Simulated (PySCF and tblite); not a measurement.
The numbers below are computed, except where a source is named.
C7H10O, numbered as in [CH2:1]=[CH:2]/[C:3]([CH3:4])=[C:5](\[CH3:6])[CH:7]=[O:8].

Conformers came from 90 starts (ETKDG and KDG, MMFF94s, GFN2-xTB); geometries are GFN2-xTB. Free energies are CAM-B3LYP-D3(BJ)/pcSseg-1 (IEF-PCM, acetone) single points with GFN2-xTB rigid-rotor and vibrational terms (modes under about 100 cm⁻¹ blended into free rotors). Symmetry numbers and mirror images are counted. Conformers within 2.5 kcal/mol (GFN2-xTB free energy) were kept, 6 at most. GIAO shieldings: CAM-B3LYP/pcSseg-1 (IEF-PCM, acetone). Shifts are against TMS (¹H), TMS (¹³C) at the same level; of two unlike H on one atom, a is the less shielded. (PySCF 2.14, tblite 0.8.)

Task: Predict the averaged NMR shifts at 298.15 K.

Result: ¹H: 10.41 (H7, 1H), 7.34 (H2, 1H), 6.23 (H1a, 1H), 6.12 (H1b, 1H), 2.51 (H4, 3H), 1.95 (H6, 3H) ppm. ¹³C: 203.8 (C7), 167.0 (C3), 150.1 (C2), 140.9 (C5), 134.6 (C1), 15.1 (C4), 10.6 (C6) ppm.

Task: How do the conformers differ?

Result: Torsions listed: C1–C2–C3–C4, C6–C5–C7–O8. Of a mirror pair one member is shown.
| conformer | shape | weight % |
| --- | --- | --- |
| 1 | 20°, 1° | 97.6 |
| 2 | 138°, -4° | 1.4 |
| 3 | 27°, 173° | 1.0 |
| 4 | 135°, 180° | 0.0 |

| signal | 1 | 2 | 3 | 4 | average |
| --- | --- | --- | --- | --- | --- |
| H1a | 6.24 | 5.72 | 6.23 | 5.62 | 6.23 |
| H1b | 6.11 | 6.17 | 6.24 | 6.07 | 6.12 |
| H2 | 7.35 | 6.70 | 7.16 | 6.75 | 7.34 |
| H4 | 2.51 | 2.48 | 2.55 | 2.41 | 2.51 |
| H6 | 1.95 | 1.96 | 2.17 | 2.33 | 1.95 |
| H7 | 10.42 | 10.39 | 9.99 | 10.14 | 10.41 |
| C1 | 134.5 | 136.4 | 137.0 | 134.5 | 134.6 |
| C2 | 150.1 | 152.1 | 151.1 | 152.5 | 150.1 |
| C3 | 167.0 | 169.2 | 167.0 | 168.5 | 167.0 |
| C4 | 14.9 | 19.5 | 22.5 | 27.0 | 15.1 |
| C5 | 140.9 | 140.6 | 135.8 | 135.6 | 140.9 |
| C6 | 10.4 | 15.7 | 18.1 | 21.5 | 10.6 |
| C7 | 203.7 | 205.7 | 210.3 | 210.0 | 203.8 |

Shifts are unscaled: against experiment ¹³C can be off by 15 ppm or more and ¹H by 0.8 ppm.

The run behind this (18 atoms in its input) needed 2.5 min on one thread of Arm Neoverse V1. The host was shared with other jobs.
